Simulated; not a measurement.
Reactions of `BC(C=O)[SiH2]Cl`.

Calculated with an electronic-structure code (gas phase, PBE0-D4/def2-TZVP geometries, no zero-point term in ΔE). CBS: MP2 limit from def2 TZ/QZ plus the TZ coupled-cluster correction, frozen cores. This one scheme is used for every species. DFT in def2-TZVPP. B3LYP here is the variant with VWN-RPA as its local correlation; programs differ in this. For Ge, Se outer-core shells are correlated without core-valence functions, which leaves a few kJ/mol of doubt a bond. Scalar relativity is left out up to krypton. Each species was taken in one conformer, which may not be the lowest.

```
                                                                   reaction  B2PLYP (kcal/mol)  PBE-D4 (kcal/mol)  B3LYP-D4 (kcal/mol)  PBE0-D4 (kcal/mol)
    `BC(C=O)[SiH2]Cl` + `N[SiH2][SiH3]` → `[SiH3][SiH2]N[SiH2]Cl` + `BCC=O`              -14.5              -12.7                -14.9               -13.5
                    `BC(C=O)[SiH2]Cl` + `C#CCO` → `C#CCOC=O` + `BC[SiH2]Cl`              -13.8              -13.1                -13.1               -12.6
                   `BC(C=O)[SiH2]Cl` + `B[SeH]` → `B[Se]C=O` + `BC[SiH2]Cl`               -3.3               -4.3                 -2.9                -2.4
   `BC(C=O)[SiH2]Cl` + `C=C[NH][GeH3]` → `C=C[N]([GeH3])[SiH2]Cl` + `BCC=O`              -13.5              -11.5                -13.7               -12.2
        `BC(C=O)[SiH2]Cl` + `CO[SiH](O)F` → `CO[SiH](F)O[SiH2]Cl` + `BCC=O`              -25.8              -21.4                -25.9               -22.9
`BC(C=O)[SiH2]Cl` + `BN[SiH2][SiH3]` → `BN([SiH2][SiH3])[SiH2]Cl` + `BCC=O`               -9.5               -7.8                -10.3                -8.8
              `BC(C=O)[SiH2]Cl` + `CNC(C)C` → `CC(C)N(C)[SiH2]Cl` + `BCC=O`              -12.6              -11.2                -13.4               -11.7
 `BC(C=O)[SiH2]Cl` + `[NH2][AlH][OH]` → `[NH2][Al]([OH])[SiH2]Cl` + `BCC=O`                1.7               -0.3                  1.5                 0.2
```

(1) Give the CCSD(T)/CBS values in the same order. (Best estimate.)

Largest T1 diagnostic: 0.016, for `B[Se]C=O`.

Results:

(1) The calculation gave: -14.3, -11.7, -1.7, -14.4, -24.7, -10.1, -12.5, 2.4 kcal/mol.

Wall-clock times of runs on species here (5 to 19 atoms): PBE-D4/def2-TZVPP single point (19 runs), 1.1 to 7 s each on 2 to 4 threads, plus one NVIDIA H100 GPU for 4 of the runs; B3LYP-D4/def2-TZVPP single point (19 runs), 1.5 to 12 s each on 2 to 4 threads, plus one NVIDIA H100 GPU for 4 of the runs; PBE0-D4/def2-TZVP relaxation (19 runs), 9.5 s to 2.6 min each on 2 to 4 threads, plus one NVIDIA H100 GPU for 5 of the runs; PBE0-D4/def2-TZVP vibrational analysis (11 runs), 31 s to 6.3 min each on 2 to 4 threads. They ran on various AMD EPYC and Arm Neoverse processors (where recorded). Some hosts and some GPUs were shared with other jobs. The program was a development build.
